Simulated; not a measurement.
Q: Coulomb parameter of the 4f shell of neutral praseodymium in the model configuration [Xe] 4f1.5 5d1.5 6s2, as a second difference U = [E(n + 0.5) + E(n - 0.5) - 2 E(n)] / (0.5)^2 with all orbitals relaxed. "Bare": the charge of the atom changes with n. "Screened": the 5d shell takes up the change at fixed total charge, which measures U(4f,4f) + U(5d,5d) - 2 U(4f,5d). Calculated with a radial shooting solver on a logarithmic mesh with Libxc functionals: Dirac Kohn-Sham, PBE, spin-unpolarised, spherical densities, point nucleus; open shells are shared between the two j in proportion to 2j + 1. Estimate both.

A: U(bare) = 13.458 eV, U(screened by 5d) = 5.088 eV, against the Slater integral F0(4f,4f) = 25.262 eV with frozen orbitals. The step up makes a negative ion, whose loosely bound charge lowers the bare value.

Timing: 5 timed runs behind this needed 0.22 to 0.33 s of wall time each (median 0.24 s), on one thread (processor not recorded).
